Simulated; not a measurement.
Reactions of CH6FNSiTe (`N[SiH2]C(F)[TeH]`).

Gas-phase electronic energies from the program, PBE0-D4/def2-TZVP geometries. CCSD(T)/CBS is the MP2 limit (def2-TZVPP, def2-QZVPP) plus CCSD(T) − MP2 in def2-TZVPP, frozen cores. This one scheme is used for every species. Functionals use def2-TZVPP. def2 core potentials past Kr. For Te outer-core shells are correlated without core-valence functions, which leaves a few kJ/mol of doubt a bond. One conformer a species, not always the lowest.

| reaction | ωB97X-V (kcal/mol) |
| --- | --- |
| `N[SiH2]C(F)[TeH]` + `CCN` → `NC[TeH]` + `CC(F)[SiH2]N` | 1.5 |
| `N[SiH2]C(F)[TeH]` + `B1CS1` → `[TeH]B1CS1` + `N[SiH2]CF` | -19.9 |
| `N[SiH2]C(F)[TeH]` + NH₃ → `NC(F)[TeH]` + `N[SiH3]` | 10.5 |
| `N[SiH2]C(F)[TeH]` + `[SiH3]P` → `P[TeH]` + `N[SiH2]C(F)[SiH3]` | -6.2 |
| `N[SiH2]C(F)[TeH]` + `C=CS` → `C=CS[SiH2]N` + `FC[TeH]` | -16.4 |
| `N[SiH2]C(F)[TeH]` + `N[SiH](F)S` → `N[SiH2]S[SiH](N)F` + `FC[TeH]` | -18.3 |
| `N[SiH2]C(F)[TeH]` + `O[SiH3]` → `O[SiH2][TeH]` + `N[SiH2]CF` | -21.6 |
| `N[SiH2]C(F)[TeH]` + `O[SiH2]F` → `O[SiH](F)[TeH]` + `N[SiH2]CF` | -20.1 |
| `N[SiH2]C(F)[TeH]` + `N[SiH](N)F` → `N[SiH2]N[SiH](N)F` + `FC[TeH]` | -17.7 |
| `N[SiH2]C(F)[TeH]` + `[SiH3]C1(Cl)CC1` → `ClC1([TeH])CC1` + `N[SiH2]C(F)[SiH3]` | 6.0 |

Question: Give the CCSD(T)/CBS values in the same order. (Estimate.)

Answer: the program gave: 2.5, -19.5, 13.3, -5.0, -16.1, -17.6, -20.3, -18.4, -17.1, 6.8 kcal/mol.

Largest T1 diagnostic: 0.016, for `B1CS1`.

Wall times of runs on species here (4 to 14 atoms): PBE0-D4/def2-TZVPP single point (26 runs), 0.46 to 7 s each on 2 to 4 threads, plus one NVIDIA H100 GPU for 2 of the runs; PBE0-D4/def2-TZVP vibrational analysis (20 runs), 7.5 s to 3.3 min each on 2 to 4 threads. They ran on various AMD EPYC, Arm Neoverse and Intel Xeon processors (where recorded). Some hosts and some GPUs were shared with other jobs. The program was a development build.
